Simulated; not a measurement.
Values are calculated unless marked as measured or tabulated.
Ho54+, configuration [Ne] 3s2 3p1.

Level of theory: Dirac Kohn-Sham, PBEsol, spin-unpolarised, spherical densities, finite nucleus; open shells fill j = l - 1/2 first; Fermi nuclear charge, rms radius 5.2022 fm (a radial shooting solver on a logarithmic mesh with Libxc functionals).

Energy parts (hartree):
total: -9493.9872
kinetic: 10688.0520
electron-nucleus: -20966.6050
Hartree: 914.4418
exchange-correlation: -129.8760

Orbitals (lengths in bohr, moments of r in powers of bohr; r(max) is where P^2 peaks; r(90%) holds 90 % of the orbital's charge):
| orbital | occ. | eigenvalue (hartree) | <r> | <1/r> | r(max) | r(90%) |
|---|---|---|---|---|---|---|
| 1s1/2 | 2 | -2187.752 | 0.02073 | 76.04 | 0.01312 | 0.0376 |
| 2s1/2 | 2 | -484.3528 | 0.08632 | 18.52 | 0.07429 | 0.134 |
| 2p1/2 | 2 | -470.0890 | 0.07178 | 18.45 | 0.05579 | 0.118 |
| 2p3/2 | 4 | -437.6402 | 0.07865 | 16.11 | 0.06177 | 0.127 |
| 3s1/2 | 2 | -196.5192 | 0.2083 | 7.518 | 0.1987 | 0.303 |
| 3p1/2 | 1 | -191.4049 | 0.1960 | 7.448 | 0.1852 | 0.292 |
| 3p3/2 | 0 | -182.8179 | 0.2061 | 6.817 | 0.1957 | 0.305 |

The highest occupied level is 3p1/2 at -5208.4 eV. The density falls to 0.001 e/bohr^3 at r = 0.59 bohr. For comparison, the ionisation energy in NIST's Atomic Spectra Database is 5258 eV (theoretical). In exact Kohn-Sham theory the highest level is minus the ionisation energy, but local and semilocal functionals leave it too shallow, through self-interaction and a potential that decays too fast; potentials with the right tail come closer.

Run on one thread of a shared host, so times are rough (Arm Neoverse N1): 0.07 s of CPU time, 0.08 s wall, 13 iterations on 2189 mesh points.

Beside tabulated values, note that spin-unpolarised runs miss the spin-polarisation part of the exchange energy of open shells.
